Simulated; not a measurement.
Values are calculated unless marked as measured or tabulated.
Species: Ba IV. Configuration: [Kr] 4d10 5s2 5p4.75 6s0.25 (fractional occupations, a model configuration). Code: a radial shooting solver on a logarithmic mesh with Libxc functionals. Model: scalar-relativistic Kohn-Sham, SOGGA, spin-polarised, spherical densities, point nucleus; open shells are filled with parallel spins first (spin-orbit coupling, left out, can overturn this in heavy ions).

X-ray form factor f0, the Fourier transform of the density (f0(0) = 53):

| sin(theta)/lambda (1/angstrom) | f0 (electrons) |
|---|---|
| 0.05 | 52.274 |
| 0.1 | 50.303 |
| 0.15 | 47.561 |
| 0.2 | 44.515 |
| 0.25 | 41.494 |
| 0.3 | 38.682 |
| 0.4 | 33.870 |
| 0.5 | 29.946 |
| 0.6 | 26.631 |
| 0.8 | 21.531 |
| 1 | 18.207 |
| 1.25 | 15.432 |
| 1.5 | 13.137 |
| 2 | 9.184 |

The run behind this needed 0.25 s on one thread of AMD EPYC 7R43. The host was shared, so the time is rough.
